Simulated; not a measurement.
At2.25+, configuration [Hg] 6p(up 1.75, down 1) (fractional occupations, a model configuration). Method: scalar-relativistic Kohn-Sham, PBE, spin-polarised, spherical densities, finite nucleus; Fermi nuclear charge, rms radius 5.5391 fm; computed with a radial shooting solver on a logarithmic mesh with Libxc functionals.

Normalised radial functions P(r) = r R(r), r in bohr:

r,5d down,6s down,6p down
0.001442,0.0000,0.0564,0.0023
0.002275,0.0001,0.0738,0.0048
0.00356,0.0004,0.0909,0.0099
0.005573,0.0014,0.1012,0.0198
0.008722,0.0046,0.0922,0.0380
0.01376,0.0146,0.0455,0.0683
0.02154,0.0427,-0.0449,0.1058
0.03371,0.1112,-0.1398,0.1245
0.05277,0.2407,-0.1237,0.0688
0.08325,0.3793,0.0846,-0.0872
0.1303,0.2893,0.2133,-0.1692
0.2039,-0.2101,-0.1028,0.0562
0.3192,-0.5662,-0.2767,0.2432
0.5036,0.0632,0.3004,-0.1460
0.7883,0.9663,0.3010,-0.3574
1.234,0.9375,-0.5930,0.2519
1.931,0.3676,-0.8245,0.7585
3.047,0.0537,-0.3203,0.5157
4.769,0.0021,-0.0364,0.1218
7.464,0.0000,-0.0007,0.0069

5d down: eigenvalue -61.259 eV, 2 radial nodes at r = 0.174, 0.490 bohr, <r> = 1.12 bohr, 90 % of the charge inside 1.65 bohr. 6s down: eigenvalue -39.384 eV, 5 radial nodes at r = 0.0176, 0.0714, 0.184, 0.410, 0.928 bohr, <r> = 1.87 bohr, 90 % of the charge inside 2.68 bohr. 6p down: eigenvalue -25.008 eV, 4 radial nodes at r = 0.0660, 0.189, 0.444, 1.07 bohr, <r> = 2.33 bohr, 90 % of the charge inside 3.37 bohr.

Time and hardware: the run behind this took 0.25 s of wall time on one thread (processor not recorded).
